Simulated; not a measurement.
`N[Si](O)([SiH3])Cl` → `N[Si]Cl` + `O[SiH3]` at 700 K and 1 bar (silylene formation by 1,1-elimination).

Calculated with an electronic-structure code (gas phase, PBE0-D4/def2-TZVP geometries, no zero-point term in ΔE). CCSD(T)/CBS is the MP2 limit (def2-TZVPP, def2-QZVPP) plus CCSD(T) − MP2 in def2-TZVPP, frozen cores. This one scheme is used for every species. Each species was taken in one conformer, which may not be the lowest.

```json
{"species": "`N[Si](O)([SiH3])Cl`", "CCSD(T)/CBS energy (Eh)": "-1171.56069", "H − E (kJ/mol)": "271.3", "S (J/(mol·K))": "539.1"}
{"species": "`N[Si]Cl`", "CCSD(T)/CBS energy (Eh)": "-804.81589", "H − E (kJ/mol)": "116.1", "S (J/(mol·K))": "343.7"}
{"species": "`O[SiH3]`", "CCSD(T)/CBS energy (Eh)": "-366.69042", "H − E (kJ/mol)": "144.6", "S (J/(mol·K))": "321.7"}
```

H − E and S are ideal-gas, rigid-rotor, harmonic terms from PBE0-D4/def2-TZVP, for one conformer and one mirror image of each species. 1 Eh = 2625.50 kJ/mol, R = 8.31446 J/(mol·K).

Problem. By hand: ΔE, ΔH, ΔS and ΔG.

Solution. ΔE = (-804.81589) + (-366.69042) − (-1171.56069) = 0.05438 Eh = 142.8 kJ/mol. Δ(H − E) = 116.1 + 144.6 − 271.3 = -10.6, so ΔH = 132.2 kJ/mol. ΔS = 343.7 + 321.7 − 539.1 = 126.3 J/(mol·K). ΔG = 132.2 − 700 × (126.3)/1000 = 43.8 kJ/mol.

Problem. By hand: the equilibrium constant, and the temperature at which ΔG would vanish if ΔH and ΔS stayed fixed.

Solution. log₁₀ K = −ΔG/(RT ln 10) = -3.3. ΔG = 0 at ΔH/ΔS = 1047 K.

The number of gas molecules changes by +1, which sets the sign of ΔS. A doubt of 5 kJ/mol in ΔE shifts log₁₀ K by 0.4 here. Other conformers and mirror images would add mixing entropy, several J/(mol·K) or more a flexible species. Modes under 60 cm⁻¹, often nearly free rotors, make the harmonic entropy too high. These are equilibria of isolated gas molecules and say nothing of rates. Largest T1 diagnostic: 0.013 (customary marks: 0.02 for closed shells, 0.045 for open ones).

Wall-clock times of runs on species here (5 to 11 atoms): PBE0-D4/def2-TZVPP single point (3 runs), 1 to 4.9 s each on 2 to 4 threads; CCSD(T)/def2-TZVPP single point (3 runs), 5.5 s to 3.8 min each on 2 to 4 threads; PBE0-D4/def2-TZVP relaxation (3 runs), 6 to 64 s each on 2 to 4 threads; MP2/def2-QZVPP single point (2 runs), 4.3 to 34 s each on 2 to 4 threads; PBE0-D4/def2-TZVP vibrational analysis (3 runs), 22 s to 3 min each on 2 to 4 threads; CCSD(T)/def2-QZVPP single point, 6.5 min on 2 threads. The processor was Arm Neoverse V1 (where recorded). Some hosts were shared, so the times are rough. The program was a development build.
